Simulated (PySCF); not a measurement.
C6H7N2 (doublet state).
SMILES with atom numbers: `[CH2:1]=[C:2]([CH3:3])/[N:4]=[CH:5]\[CH:6][C:7]#[N:8]` (hydrogens: H9, H10 on C1; H11, H12, H13 on C3; H14 on C5; H15 on C6)

Geometry (GFN2-xTB, Å), atoms numbered from 1 in this order:
```xyz
15
C6H7N2 angstrom
C     -1.1176   -1.0361    0.7270
C     -1.0200   -0.0512   -0.2044
C     -2.1733    0.8550   -0.5201
N      0.0383    0.0860   -1.0162
C      1.2944   -0.0998   -0.7175
C      1.8663    0.0462    0.5356
C      3.2354   -0.0379    0.7316
N      4.3712   -0.1388    0.9030
H     -2.0296   -1.2019    1.2718
H     -0.3173   -1.7393    0.8841
H     -2.4055    0.7905   -1.5806
H     -1.9000    1.8866   -0.3047
H     -3.0509    0.5903    0.0615
H      1.9493   -0.2502   -1.5704
H      1.2549    0.3085    1.3888
```

The hyperfine couplings belong to this conformer and change with its torsions.

The calculation used UKS B3LYP, pcH-1 on C H N, non-relativistic, mean-field spin-orbit, GIAO in PySCF. Geometry: GFN2-xTB, one conformer, isolated molecule. Couplings are sensitive to structure, and on GFN2-xTB geometries they can be far from those on DFT ones. The frame is twisted about the C2–N4 bond at this geometry (dihedral C1–C2–N4–C5 = -38°); couplings at other torsion angles weren't computed. The SCF solution wasn't tested for stability. ⟨S²⟩ is 0.790 where a pure state has 0.75.

Task: What is the g tensor, term by term?

Result: 
```csv
Δg (ppm),1,2,3
relativistic mass correction,-187,-187,-187
gauge correction,12,23,34
orbital Zeeman/spin–orbit,319,1170,1885
total,144,1005,1732
```

So g = 2.00246, 2.00332, 2.00405 and g_iso = 2.00328; the tensor is rhombic: the two nearest values differ by 46 % of g3 − g1. 

Task: How much does each term add to the isotropic shift?

Result: The orbital-Zeeman/spin–orbit term 1125, the mass correction -187 and the gauge correction 23 ppm, for a total of 961 ppm. The orbital-Zeeman/spin–orbit term is the largest in size. The mass correction is the same along every axis, so the anisotropy comes from the other two: their spans along these axes are 21 (gauge) and 1566 ppm (orbital Zeeman/spin–orbit).

Task: What are the electron Larmor frequencies g μB B/h along the three axes at 350 mT?

Result: 9.8094, 9.8137, 9.8172 GHz for g1, g2 and g3, a range of 7.8 MHz.

Task: In a frozen sample, at which fields do the three g values resonate at 9.5, 34, 94 and 263 GHz (hyperfine left aside), and which band first spreads them over more than twice a line width of 0.3 mT?

Result: 
```json
{"band": "X", "GHz": "9.5", "B(g3) mT": "338.69", "B(g2) mT": "338.81", "B(g1) mT": "338.96", "spread mT": "0.27"}
{"band": "Q", "GHz": "34.0", "B(g3) mT": "1212.16", "B(g2) mT": "1212.60", "B(g1) mT": "1213.12", "spread mT": "0.96"}
{"band": "W", "GHz": "94.0", "B(g3) mT": "3351.26", "B(g2) mT": "3352.47", "B(g1) mT": "3353.91", "spread mT": "2.66"}
{"band": "J", "GHz": "263.0", "B(g3) mT": "9376.38", "B(g2) mT": "9379.79", "B(g1) mT": "9383.82", "spread mT": "7.43"}
```

The spread grows in proportion to the frequency. Q band is the first where it exceeds 0.6 mT.

The largest Mulliken spin populations are on C6 (+0.46), C1 (+0.42), N4 (+0.40) and N8 (+0.21). Four atoms exceed +0.15.

The HOMO–LUMO gaps are 5.16 eV among the α and 2.74 eV among the β orbitals.

Cost: the PySCF run behind this (15 atoms in its input) took 56 s of wall time on one thread of Arm Neoverse V2, with a peak memory of 0.98 GiB. The host was shared with other jobs, which can slow a run.
